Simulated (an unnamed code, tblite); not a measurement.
Removing and adding an electron: Ru(C5H4Me)(CO)2(SH) (C8H8O2RuS). Charge 0, multiplicity 1. Geometry: PBE-D4/def2-SVP. The unnamed code, gas phase; energy differences of separate SCF runs; the oxidised species was run as a doublet alone; the reduced species was run as a doublet alone.

```xyz
20

Ru   -0.664    0.705    0.022
C     0.907   -1.024   -0.015
C     2.264   -0.969   -0.641
C     0.584   -0.679    1.345
C    -0.823   -0.925    1.551
C    -1.375   -1.401    0.317
C    -0.303   -1.458   -0.651
H     2.197   -0.865   -1.740
H     2.820   -1.903   -0.414
H     2.854   -0.117   -0.251
H     1.296   -0.315    2.095
H    -1.370   -0.791    2.492
H    -2.415   -1.704    0.148
H    -0.389   -1.789   -1.693
C    -1.054    2.132    1.140
O    -1.293    3.005    1.872
C    -1.923    1.270   -1.220
O    -2.719    1.585   -2.008
S     1.031    2.031   -1.084
H     0.376    3.213   -1.265
```

In the def2 sets Ru takes a core potential; there is no spin–orbit coupling. The xTB rows come from tblite. LC-ωPBE has ω = 0.4 bohr⁻¹. Single mean-field runs in def2-TZVP are fitted with def2-universal-jkfit.

```csv
level,−HOMO (eV),vertical IE (eV),−LUMO (eV),vertical EA (eV),HOMO–LUMO gap (eV),IE − EA (eV),remarks
GFN1-xTB,10.53,13.35,8.49,5.90,2.04,7.45,–
GFN2-xTB,9.70,12.42,7.89,5.41,1.81,7.01,–
PBE-D4/def2-TZVP,4.60,7.24,2.29,0.03,2.32,7.21,HOMO above zero (-1 doublet)
BLYP-D4/def2-TZVP,4.45,7.14,2.15,-0.06,2.31,7.19,HOMO above zero (-1 doublet)
r2SCAN-D4/def2-TZVP,4.80,7.28,2.17,0.02,2.63,7.26,HOMO above zero (-1 doublet)
PBE0-D4/def2-TZVP,5.71,7.38,1.32,0.04,4.38,7.34,HOMO above zero (-1 doublet)
BHLYP-D4/def2-TZVP,6.70,7.39,0.16,-0.04,6.55,7.43,HOMO above zero (-1 doublet)
LC-ωPBE/def2-TZVP,8.26,7.55,-0.87,0.05,9.13,7.50,–
```

   A HOMO above zero means that the electron is unbound at that level or that self-interaction error raises the level; the energy of removing that electron tells which. Raw xTB energy differences between charge states are shifted by several eV; the methods need an empirical correction for them. Sets without diffuse functions give affinities that are too small. A negative affinity means that the extra electron isn't bound; its size then hangs on the basis.

Run times (inputs of 20 atoms), wall time on 2 threads of AMD EPYC 7R13, plus one NVIDIA H100 GPU: PBE-D4/def2-TZVP single point in the unnamed code (3 runs), 6.5 to 11 s each on one NVIDIA H100 GPU, with 2 threads; r2SCAN-D4/def2-TZVP single point in the unnamed code (3 runs), 4.8 to 12 s each on one NVIDIA H100 GPU, with 2 threads; PBE0-D4/def2-TZVP single point in the unnamed code (3 runs), 4.5 to 11 s each on one NVIDIA H100 GPU, with 2 threads. Each time covers all that its run computed. The hosts and some GPUs were shared with other jobs. The unnamed code was a development build.
